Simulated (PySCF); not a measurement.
CuH4OP, multiplicity 1. Atoms are numbered in the order given.

```xyz
7

Cu     0.2142     0.1172     0.3613
O      1.0681     0.5517     1.8613
H      1.5939     1.3513     1.7614
P     -0.8511    -0.4785    -1.4091
H     -0.6204    -1.7536    -1.9917
H     -0.6913     0.2962    -2.5880
H     -2.2710    -0.5304    -1.4118
```
Charge 0, spin multiplicity 1.

Geometry optimised at PBE0-D3(BJ)/def2-SVP. The spin state was assumed, not searched. The structure was generated by enumeration; whether it is a known compound was not checked. The values are those of a single conformer.

Calculation: PBE/def2-TZVPD (PySCF).

Mulliken values depend strongly on the basis, most of all with diffuse functions as here. ESP charges are fitted to the potential on shells at 1.4 to 2.0 van der Waals radii. Atomic charges (e):

```
atom  meta-Löwdin    IAO  ESP fit  Mulliken
----  -----------  -----  -------  --------
Cu1          0.57   0.57     0.24     -0.12
O2          -0.96  -1.02    -0.68     -0.63
H3           0.31   0.34      [?]      0.23
P4          -0.01   0.09      [?]      0.13
H5           0.03   0.01      [?]      0.13
H6           0.04   0.01      [?]      0.13
H7           0.03   0.01      [?]      0.13
```

Task: Some entries are withheld; supply them. (Estimate from the structure and the level; the computed values follow.)

Result: 
- H3, ESP fit: 0.28
- P4, ESP fit: -0.09
- H5, ESP fit: 0.09
- H6, ESP fit: 0.07
- H7, ESP fit: 0.09
